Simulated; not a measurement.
The numbers below are computed, except where a source is named.
Species: Cr. Configuration: [Ar] 3d5 4s1 (the NIST ground configuration). Level of theory: scalar-relativistic Kohn-Sham, MS2 meta-GGA, spin-polarised, spherical densities, finite nucleus; open shells are filled with parallel spins first; meta-GGA in the generalised Kohn-Sham scheme; Fermi nuclear charge, rms radius 3.6452 fm (a radial shooting solver on a logarithmic mesh with Libxc functionals).

Local quantities along the radius. ELF = 1/(1 + alpha^2) is the electron localisation function; alpha = (tau - tau_W)/tau_unif compares the Pauli kinetic energy density with that of the uniform gas (summed over spins); r v_xc is r times the local exchange-correlation potential of spin up (hartree bohr, multiplicative part alone); s = |grad rho|/(2 (3 pi^2)^(1/3) rho^(4/3)) is the reduced gradient; -r V(r) is the screened charge that the Kohn-Sham potential of spin up presents (atomic units). tau is taken from the large components.

r (bohr),ELF,alpha,r v_xc,s,-r V(r)
0.005671,1.000,0.01769,-0.1382,0.4389,23.55
0.007564,1.000,0.01985,-0.1748,0.4418,23.39
0.01009,0.999,0.02332,-0.2203,0.4518,23.18
0.01335,0.999,0.02884,-0.2743,0.4694,22.92
0.0178,0.999,0.03871,-0.3403,0.4977,22.56
0.02374,0.997,0.05741,-0.4178,0.5399,22.10
0.03167,0.991,0.09679,-0.5115,0.6004,21.52
0.0419,0.966,0.1867,-0.6330,0.6796,20.86
0.05589,0.846,0.4271,-0.6525,0.7690,19.92
0.07454,0.490,1.021,-0.5343,0.7839,18.67
0.09942,0.270,1.643,-0.5496,0.5695,17.35
0.1315,0.406,1.210,-0.6229,0.3201,15.89
0.1755,0.722,0.6205,-1.006,0.3246,14.51
0.234,0.838,0.4404,-1.065,0.4966,12.70
0.3121,0.709,0.6408,-0.5661,0.7605,10.39
0.413,0.213,1.920,-0.7494,0.8244,8.834
0.5508,0.261,1.683,-0.8632,0.2637,7.075
0.7346,0.736,0.5992,-1.279,0.2923,5.579
0.9798,0.796,0.5069,-1.282,0.5493,3.945
1.296,0.630,0.7668,-0.9402,0.8493,2.503
1.729,0.344,1.382,-0.9168,1.099,1.790
2.306,0.283,1.593,-0.8190,1.102,1.269
3.076,0.380,1.277,-0.7473,1.243,0.9389
4.07,0.408,1.205,-0.6289,1.861,0.6912
5.428,0.262,1.678,-0.4481,3.371,0.4610
7.24,0.062,3.874,-0.3360,7.417,0.3376
9.656,0.003,17.15,-0.1758,21.25,0.1759

On this mesh the ELF has minima near r = 0.099, 0.48, 2.0 bohr, which separate the shells, and maxima near 0.23 (0.84), 0.85 (0.80), 3.5 (0.41).

The calculation behind this took 0.19 s of wall time on one thread (processor not recorded).
